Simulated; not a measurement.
Molecular dynamics of C2H8Si2

Input:

```yaml
crystal:
  periodic: [false, false, false]
  atoms:
    - { symbol: C, position_ang: [-0.876763, 1.161649, -0.645156] }
    - { symbol: C, position_ang: [-0.464752, 0.077487, 0.351865] }
    - { symbol: Si, position_ang: [1.363708, -0.068681, 0.921095] }
    - { symbol: Si, position_ang: [0.209369, -1.607564, -0.2765] }
    - { symbol: H, position_ang: [-0.15311, 1.254189, -1.464107] }
    - { symbol: H, position_ang: [-1.850548, 0.939724, -1.099532] }
    - { symbol: H, position_ang: [-0.945302, 2.145055, -0.163325] }
    - { symbol: H, position_ang: [-1.175553, -0.030201, 1.176526] }
    - { symbol: H, position_ang: [1.616775, -0.222468, 2.375806] }
    - { symbol: H, position_ang: [2.318793, 0.858773, 0.265087] }
    - { symbol: H, position_ang: [0.380021, -1.723727, -1.746244] }
    - { symbol: H, position_ang: [-0.345737, -2.839535, 0.338287] }
basis:
  gaussian: { orbitals: "6-31G*" }
hamiltonian:
  xc: b3lyp
  dispersion: d4
md:
  timestep: 3.0
  n_steps: 40
  ensemble: nvt_nose_hoover
  temperature: 500.0
  initial_velocities: maxwell_boltzmann
  seed: 822905
  nose_hoover: { tau: 100.0, chain_length: 1 }
scf:
  lower_state_search: "off"
```

Run as:

```bash
$ dft run input.yaml --threads 1 --pin off --max-ram 2048MiB --backend cpu --events-out ev --progress --plain --runs-dir out
```

It starts from a relaxed structure.

Output, in part (step lines, the closing report, with atoms numbered from 0):

```
md step     0: t =     0.00 fs  T =   500.0 K  F+E_penalty+E_count = -17959.05135733 eV  E_kin = 0.646300 eV  conserved = -17958.40505734 eV  (13 SCF iters)
[... lines left out ...]
Total energy: -17950.29855487 eV, -659.6613047423 hartree
Atom 0 at     0.134512     1.066537     0.326195 Å, force    -0.158135     0.045974     0.273451 eV/Å
Atom 1 at    -0.818435     0.102412     0.194711 Å, force    -0.230637     0.005775    -0.707839 eV/Å
Atom 2 at     1.558695     0.003761     0.894850 Å, force     0.697250    -0.158962     0.054486 eV/Å
Atom 3 at     0.172015    -1.479383    -0.231294 Å, force    -0.269444     0.185001     0.243045 eV/Å
Atom 4 at     1.319763     1.596796    -2.384461 Å, force    -0.097259    -0.077664     0.220121 eV/Å
Atom 5 at   -16.187265    -4.177271   -10.336151 Å, force     0.003136     0.001018     0.001493 eV/Å
Atom 6 at    -0.064303     2.135066     0.384064 Å, force    -0.066214     0.009101     0.036846 eV/Å
Atom 7 at    -1.888527     0.320678     0.194232 Å, force    -0.024986    -0.042973    -0.095059 eV/Å
Atom 8 at     1.406064    -0.199771     2.363333 Å, force     0.134950     0.006112     0.012240 eV/Å
Atom 9 at     2.988340     0.335704     0.636797 Å, force    -0.017012     0.040299    -0.085730 eV/Å
Atom 10 at     0.308713    -1.582470    -1.707210 Å, force     0.063805    -0.039971     0.021878 eV/Å
Atom 11 at    -0.265108    -2.800373     0.301906 Å, force    -0.035453     0.026291     0.025068 eV/Å
Dipole moment:     0.355767     0.154426     0.374835 e Å
```

The steps, from the saved trajectory:

```json
{"time (fs)": "0.0", "T (K)": "500", "potential energy less start (eV)": "0.000", "conserved less start (meV/atom)": "0.00"}
{"time (fs)": "3.0", "T (K)": "302", "potential energy less start (eV)": "0.497", "conserved less start (meV/atom)": "20.04"}
{"time (fs)": "6.0", "T (K)": "292", "potential energy less start (eV)": "0.413", "conserved less start (meV/atom)": "12.03"}
{"time (fs)": "9.0", "T (K)": "335", "potential energy less start (eV)": "0.697", "conserved less start (meV/atom)": "40.31"}
{"time (fs)": "12.0", "T (K)": "520", "potential energy less start (eV)": "1.469", "conserved less start (meV/atom)": "124.35"}
{"time (fs)": "15.0", "T (K)": "335", "potential energy less start (eV)": "2.176", "conserved less start (meV/atom)": "163.29"}
{"time (fs)": "18.0", "T (K)": "935", "potential energy less start (eV)": "1.006", "conserved less start (meV/atom)": "130.27"}
{"time (fs)": "21.0", "T (K)": "17773", "potential energy less start (eV)": "8.079", "conserved less start (meV/atom)": "2547.45"}
{"time (fs)": "24.0", "T (K)": "81014", "potential energy less start (eV)": "6.788", "conserved less start (meV/atom)": "9915.58"}
{"time (fs)": "27.0", "T (K)": "57058", "potential energy less start (eV)": "7.559", "conserved less start (meV/atom)": "9931.11"}
{"time (fs)": "30.0", "T (K)": "32878", "potential energy less start (eV)": "7.756", "conserved less start (meV/atom)": "9931.24"}
{"time (fs)": "33.0", "T (K)": "16708", "potential energy less start (eV)": "8.282", "conserved less start (meV/atom)": "9949.70"}
{"time (fs)": "36.0", "T (K)": "8218", "potential energy less start (eV)": "8.275", "conserved less start (meV/atom)": "9972.15"}
{"time (fs)": "39.0", "T (K)": "3971", "potential energy less start (eV)": "8.293", "conserved less start (meV/atom)": "9991.71"}
{"time (fs)": "42.0", "T (K)": "2022", "potential energy less start (eV)": "7.882", "conserved less start (meV/atom)": "9986.51"}
{"time (fs)": "45.0", "T (K)": "1108", "potential energy less start (eV)": "7.291", "conserved less start (meV/atom)": "9965.41"}
{"time (fs)": "48.0", "T (K)": "547", "potential energy less start (eV)": "7.650", "conserved less start (meV/atom)": "10001.48"}
{"time (fs)": "51.0", "T (K)": "535", "potential energy less start (eV)": "8.161", "conserved less start (meV/atom)": "10089.08"}
{"time (fs)": "54.0", "T (K)": "282", "potential energy less start (eV)": "8.079", "conserved less start (meV/atom)": "10088.15"}
{"time (fs)": "57.0", "T (K)": "465", "potential energy less start (eV)": "6.770", "conserved less start (meV/atom)": "10032.38"}
{"time (fs)": "60.0", "T (K)": "1028", "potential energy less start (eV)": "8.396", "conserved less start (meV/atom)": "10297.34"}
{"time (fs)": "63.0", "T (K)": "3476", "potential energy less start (eV)": "10.276", "conserved less start (meV/atom)": "10932.97"}
{"time (fs)": "66.0", "T (K)": "1068", "potential energy less start (eV)": "11.084", "conserved less start (meV/atom)": "10918.70"}
{"time (fs)": "69.0", "T (K)": "425", "potential energy less start (eV)": "11.172", "conserved less start (meV/atom)": "10916.84"}
{"time (fs)": "72.0", "T (K)": "216", "potential energy less start (eV)": "11.115", "conserved less start (meV/atom)": "10915.81"}
{"time (fs)": "75.0", "T (K)": "145", "potential energy less start (eV)": "11.025", "conserved less start (meV/atom)": "10915.85"}
{"time (fs)": "78.0", "T (K)": "133", "potential energy less start (eV)": "10.897", "conserved less start (meV/atom)": "10915.89"}
{"time (fs)": "81.0", "T (K)": "153", "potential energy less start (eV)": "10.719", "conserved less start (meV/atom)": "10915.83"}
{"time (fs)": "84.0", "T (K)": "186", "potential energy less start (eV)": "10.495", "conserved less start (meV/atom)": "10915.87"}
{"time (fs)": "87.0", "T (K)": "219", "potential energy less start (eV)": "10.237", "conserved less start (meV/atom)": "10915.73"}
{"time (fs)": "90.0", "T (K)": "239", "potential energy less start (eV)": "9.968", "conserved less start (meV/atom)": "10915.49"}
{"time (fs)": "93.0", "T (K)": "242", "potential energy less start (eV)": "9.710", "conserved less start (meV/atom)": "10915.19"}
{"time (fs)": "96.0", "T (K)": "227", "potential energy less start (eV)": "9.483", "conserved less start (meV/atom)": "10914.82"}
{"time (fs)": "99.0", "T (K)": "194", "potential energy less start (eV)": "9.305", "conserved less start (meV/atom)": "10914.50"}
{"time (fs)": "102.0", "T (K)": "155", "potential energy less start (eV)": "9.177", "conserved less start (meV/atom)": "10914.34"}
{"time (fs)": "105.0", "T (K)": "121", "potential energy less start (eV)": "9.081", "conserved less start (meV/atom)": "10914.28"}
{"time (fs)": "108.0", "T (K)": "97", "potential energy less start (eV)": "9.001", "conserved less start (meV/atom)": "10914.23"}
{"time (fs)": "111.0", "T (K)": "82", "potential energy less start (eV)": "8.928", "conserved less start (meV/atom)": "10914.17"}
{"time (fs)": "114.0", "T (K)": "72", "potential energy less start (eV)": "8.863", "conserved less start (meV/atom)": "10914.12"}
{"time (fs)": "117.0", "T (K)": "63", "potential energy less start (eV)": "8.805", "conserved less start (meV/atom)": "10914.09"}
{"time (fs)": "120.0", "T (K)": "56", "potential energy less start (eV)": "8.753", "conserved less start (meV/atom)": "10914.05"}
```

The run went to its last step. The conserved energy changed by up to 11000 meV per atom, so the integration failed: the time step of 3 fs is too long for the fastest motions that this run met, and the later frames carry no physical meaning.

Parted: C1–H5 1.10 → 3.01 Å, C1–H6 1.10 → 20.19 Å, C2–Si3 1.92 → 2.48 Å. Joined: C1–Si3 3.00 → 1.87 Å. It ends as C2H6Si2 + H + H. Pairs count as bonded within 1.25 times the sum of covalent radii (0.12 Å more for H–H).

Last frame:

```xyz
12
Properties=species:S:1:pos:R:3
C 0.135 1.067 0.326
C -0.818 0.102 0.195
Si 1.559 0.004 0.895
Si 0.172 -1.479 -0.231
H 1.320 1.597 -2.385
H -16.187 -4.177 -10.336
H -0.064 2.135 0.384
H -1.889 0.321 0.194
H 1.406 -0.200 2.363
H 2.988 0.336 0.637
H 0.309 -1.583 -1.707
H -0.265 -2.800 0.302
```

The run took 2.5 min on 1 thread of Arm Neoverse V1, with other jobs on the host, peak memory 0.15 GiB.
